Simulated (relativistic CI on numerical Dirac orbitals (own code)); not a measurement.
What each ingredient does to the levels of Cm XVIII

Base calculation: Dirac-Coulomb-Breit CI, KLI orbitals optimised for each configuration, model QED (radiative potential, 1s self-energy scaled to tabulated hydrogen-like ionisation energies), unscaled Slater integrals.

CI space (outside the closed core [Kr] 4d10 4f14 5s2): 5p⁶5d¹⁰6s, 5p⁶5d¹⁰6p, 5p⁶5d¹⁰5f, 5p⁶5d¹⁰6d, 5p⁶5d⁹6s5f, 5p⁶5d¹⁰6f, 5p⁶5d⁹6s², 5p⁶5d¹⁰6g, 5p⁶5d¹⁰7s, 5p⁶5d¹⁰5g, 5p⁶5d⁹6s5g, 5p⁶5d⁹6s6p, 5p⁶5d¹⁰7p, 5p⁵5d¹⁰6s5f, 5p⁶5d¹⁰7d, 5p⁶5d¹⁰8s, 5p⁶5d⁹6s6d, 5p⁶5d¹⁰8p. Double excitations out of closed p, d and f shells are left out; levels of such configurations are missing from the list, as are those of other unlisted configurations, and high levels can miss mixing partners.

Variants: (1) P86 correlation estimate; (2) one mean potential for all configurations. Shifts of the energy above 5p⁶5d¹⁰6s ²S1/2, in cm⁻¹, for the lowest level and the first level of each name with at least 55 % of one term (blank where a level changes its place among those of its configuration and J or its character, or is not in the variant):

| Level | Base | Δ(1) | Δ(2) |
| --- | --- | --- | --- |
| 5p⁶5d¹⁰6s ²S1/2 | 0 | 0 | 0 |
| 5p⁶5d¹⁰5f ²F°5/2 | 207726 | -5438 | +1157 |
| 5p⁶5d¹⁰5f ²F°7/2 | 224332 | -5437 | +1092 |
| 5p⁶5d¹⁰6p ²P°1/2 | 224901 | +2494 | +70 |
| 5p⁶5d¹⁰6p ²P°3/2 | 416371 | +2494 | +311 |
| 5p⁶5d¹⁰6d ²D3/2 | 764906 | +4530 | +550 |
| 5p⁶5d¹⁰6d ²D5/2 | 796570 | +4571 | +647 |
| 5p⁶5d⁹6s² ²D5/2 | 832773 | +5823 | +1203 |
| 5p⁶5d⁹6s² ²D3/2 | 930182 | +5863 | +1715 |
| 5p⁶5d⁹6s5f ⁴P°1/2 | 973900 | +1772 | -309 |
| 5p⁶5d⁹6s5f ⁴P°3/2 | 984306 | +1781 | -303 |
| 5p⁶5d⁹6s5f ²P°1/2 | 997583 | +1776 | -298 |
| 5p⁶5d⁹6s5f ⁴H°11/2 | 1007305 | +1770 | -392 |
| 5p⁶5d⁹6s5f ⁴H°13/2 | 1012132 | +1770 | -296 |

At this charge transitions that keep the count of f electrons are usually good to a few per cent. Levels that differ in their count of f electrons can be misplaced by several ten thousand cm⁻¹, since the correlation energy of f electrons is missing or only estimated; rates across such gaps can be off by orders of magnitude.

Ionisation energy from one configuration of each of the two ions, the ground ones as tabulated or assumed: base 331.91 eV; P86 correlation estimate 332.874 eV. The NIST ASD value (theoretical) is 332 ± 3 eV.

LS names give the leading component of a level, which can be under half, so a name can repeat, a term be missing and a line seem to break the LS rules.

Timing: 3 timed runs behind this took 0.79 to 2.2 s of wall time each, on one thread of Intel Xeon 6975P-C (Granite Rapids). The hosts were shared, so the times are rough.
